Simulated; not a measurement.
Coupled-cluster diagnostics for Cu(C2H4)2 (C4H8Cu).

Geometry of the doublet (B3LYP-D4/def2-SVP):

```xyz
13

Cu   -0.0003   -0.0006   -0.0004
C     2.0400   -0.0294   -0.1421
C     1.4824   -1.0656   -0.9228
H     2.3775    0.9017   -0.6099
H     2.4626   -0.2407    0.8459
H     1.4645   -2.0958   -0.5515
H     1.3794   -0.9535   -2.0073
C    -2.0405    0.0296    0.1422
C    -1.4820    1.0654    0.9228
H    -2.4632    0.2415   -0.8457
H    -2.3785   -0.9012    0.6099
H    -1.3786    0.9530    2.0072
H    -1.4633    2.0957    0.5517
```

Correlated methods freeze 13 core orbitals.

Geometry of the charge 0 quartet (B3LYP-D4/def2-SVP):

```xyz
13

Cu   -0.165    0.124   -0.357
C    -1.233   -0.442    2.183
C    -1.708   -0.155    0.824
H    -1.944   -0.619    3.003
H    -0.167   -0.496    2.434
H    -2.258    0.798    0.689
H    -2.248   -0.977    0.312
C     1.055    0.395   -2.021
C     1.858    0.163   -0.793
H     1.000   -0.408   -2.766
H     1.032    1.407   -2.446
H     2.408    1.012   -0.369
H     2.371   -0.803   -0.693
```

(1) Estimate the CCSD(T) correlation energy, the shares of MP2 and (T), T1 and the reference's ⟨S²⟩ for: charge 0, doublet, own geometry in def2-SVP; charge 0, quartet, own geometry in def2-SVP; and the rough time on 4 threads of Arm Neoverse V1 on a shared host.

Answers

(1) 
| state | basis | correlation (eV) | MP2 share (%) | (T) share (%) | T1 | ⟨S²⟩ (pure) | wall time | remarks |
| --- | --- | --- | --- | --- | --- | --- | --- | --- |
| charge 0, doublet, own geometry | def2-SVP | -26.076 | 94.5 | 4.2 | 0.026 | 0.92 (0.75) | 60 s | spin-contaminated |
| charge 0, quartet, own geometry | def2-SVP | -24.881 | 93.5 | 3.7 | 0.054 | 3.80 (3.75) | 90 s | large T1 |
Customary marks for T1 are 0.02 (closed shells), 0.045 (open shells) and about 0.05 (3d metals). T1 exceeds 0.02 in 2 of 2 rows and 0.045 in 1; the higher it lies, the less the single-reference result can be trusted.
